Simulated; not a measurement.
Species: Fe4+. Configuration: [Ar] 3d4. Method: Dirac Kohn-Sham, OLYP, spin-unpolarised, spherical densities, finite nucleus; open shells fill j = l - 1/2 first; Fermi nuclear charge, rms radius 3.7377 fm; computed with a radial shooting solver on a logarithmic mesh with Libxc functionals.

Normalised radial functions P(r) = r R(r) (large component), r in bohr:

r,2p1/2,3p1/2,3d3/2
0.004449,0.0130,0.0050,0.0000
0.006326,0.0240,0.0092,0.0000
0.008995,0.0446,0.0171,0.0001
0.01289,0.0838,0.0321,0.0004
0.01833,0.1535,0.0588,0.0010
0.02607,0.2750,0.1052,0.0026
0.03736,0.4815,0.1833,0.0070
0.05312,0.7896,0.2980,0.0175
0.07614,1.2123,0.4484,0.0430
0.1083,1.6609,0.5868,0.0970
0.154,1.9738,0.6198,0.2022
0.2207,1.9263,0.4059,0.3847
0.3138,1.4401,-0.1096,0.6319
0.4497,0.7396,-0.7773,0.8912
0.6395,0.2378,-1.1758,1.0298
0.9093,0.0398,-1.0524,0.9475
1.303,0.0025,-0.5760,0.6580
1.853,0.0000,-0.1858,0.3316
2.635,0.0000,-0.0307,0.1097

2p1/2: eigenvalue -769.67 eV, 0 radial nodes, <r> = 0.233 bohr, 90 % of the charge inside 0.383 bohr. 3p1/2: eigenvalue -119.40 eV, 1 radial node at r = 0.295 bohr, <r> = 0.822 bohr, 90 % of the charge inside 1.25 bohr. 3d3/2: eigenvalue -63.710 eV, 0 radial nodes, <r> = 0.917 bohr, 90 % of the charge inside 1.51 bohr.

Timing: the calculation behind this took 0.1 s of wall time on one thread (processor not recorded).
